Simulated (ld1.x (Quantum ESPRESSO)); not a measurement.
**What one change does to a pseudopotential (Es, RRKJ)**

```json
{
 "Element": "Es",
 "Generator": "ld1.x (Quantum ESPRESSO) 7.5",
 "Type": "norm-conserving RRKJ (Kleinman–Bylander form)",
 "Functional": "LDA (PZ)",
 "Relativity": "scalar-relativistic",
 "Frozen core": "[Xe] 4f14 5d10 6s2",
 "Valence charge": "19",
 "Reference configuration": "5f11 6p6 6d0.5 7s1.5 7p0",
 "Partial waves": "6p (bound): rc 2.80 bohr; 6d (bound): rc 4.15 bohr; 5f (bound): rc 1.45 bohr; 7s (bound): rc 2.55 bohr",
 "Local potential": "the s channel",
 "Core correction": "a·sin(br)/r model core inside 1.25 bohr",
 "rho0": "0.01"
}
```

Change: wave 6p (bound): rc 2.80 bohr becomes 6p (bound): rc 2.04 bohr.

Cutoffs: the cutoffs (Ry, on a coarse ladder) from which the occupation-weighted sum of valence levels, in a spherical-Bessel basis at the reference potential, stays within 10 and 1 mRy of its value at 400 Ry; they do not see the model core or the augmentation charge, which bear on the density cutoff. Errors are all-electron minus pseudo energies relative to the spin-unpolarised reference configuration.

Task: Predict the effect on cutoff, ghosts and configuration errors.

Result: The potential gets neither clearly harder nor softer (100 Ry and 140 Ry → 100 Ry and 140 Ry); the f channel sets the loose cutoff, while the largest relative change is in p, which becomes harder; of the 9 tests that both files solve, the error grows in 1 and shrinks in 0 by more than 15 % and 0.3 meV (median size 10.4 → 9.1 meV); neither file shows a bound ghost.

| quantity | base | changed |
| --- | --- | --- |
| cutoff, loose | 100 Ry | 100 Ry |
| cutoff, tight | 140 Ry | 140 Ry |
| loose cutoff by channel (10 mRy a level) | p 12 Ry, d 8 Ry, f 90 Ry, s 8 Ry | p 30 Ry, d 8 Ry, f 90 Ry, s 8 Ry |
| bound ghosts | none | none |
| error for 5f11 6p6 6d0 7s2 7p0, meV [ΔE -1.71 eV] | +3.7 | +3.7 |
| error for 5f11 6p6 6d0 7s1 7p0, meV [ΔE 5.23 eV] | +5.6 | +5.7 |
| error for 5f11 6p6 6d0 7s0 7p0, meV [ΔE 17.98 eV] | -10 | -9.1 |
| error for 5f11 6p6 6d0 7s1.5 7p0, meV [ΔE 1.07 eV] | +4.8 | +5.0 |
| error for 5f9 6p6 6d0 7s0 7p0, meV [ΔE 86.83 eV] | -1405 | -1716 |
| error for 5f11 6p6 6d1 7s1 7p0, meV [ΔE 1.71 eV] | -0.7 | -0.6 |
| error for 5f11 6p6 6d0 7s0 7p2, meV [ΔE 5.60 eV] | -417 | -433 |
| error for 5f11 6p6 6d0.5 7s1.5 7p0 (spin-polarised), meV [ΔE -1.31 eV] | +510 | +522 |
| error for 5f11 6p6 6d0 7s2 7p0 (spin-polarised), meV [ΔE -2.84 eV] | +523 | +534 |
| s: phases at 4.48 bohr within 0.05 rad from the reference energy up to (Ry; the scan ends near 5) | 0.7 | 0.7 |
| p: phases at 4.48 bohr within 0.05 rad from the reference energy up to (Ry; the scan ends near 5) | n/a | n/a |
| d: phases at 4.48 bohr within 0.05 rad from the reference energy up to (Ry; the scan ends near 5) | 0.6 | 0.6 |
| f: phases at 4.48 bohr within 0.05 rad from the reference energy up to (Ry; the scan ends near 5) | 0.4 | 0.4 |

Of two timed runs behind this, the shorter took 3.3 s of wall time and the longer 4.7 s, on one thread (processor not recorded).
